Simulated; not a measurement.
Q: These are the eigenvalues of the occupied orbitals of an atom or ion with whole-number occupations (eV). Calculated with a radial shooting solver on a logarithmic mesh with Libxc functionals: scalar-relativistic Kohn-Sham, PBE, spin-polarised, spherical densities, finite nucleus; Fermi nuclear charge, rms radius of each element as measured or else 0.836 A^(1/3) + 0.57 fm.

orbital  eigenvalue
1s        -124967.8
2s        -31451.80

Which element is it, and in what charge state? The configuration may be excited. Open shells, if any, are filled with parallel spins first.

A: Z = 91, protactinium, charge +87: Pa87+ in [He] 2s2. The 1s level, -4592.5 hartree, gives Z - s = 95.8 by -(Z - s)^2/2, which with screening and relativity narrows Z to a few neighbours, and with so few levels the electron count can be read from the list.

Run time: the run behind this took 0.06 s of wall time on one thread (processor not recorded).
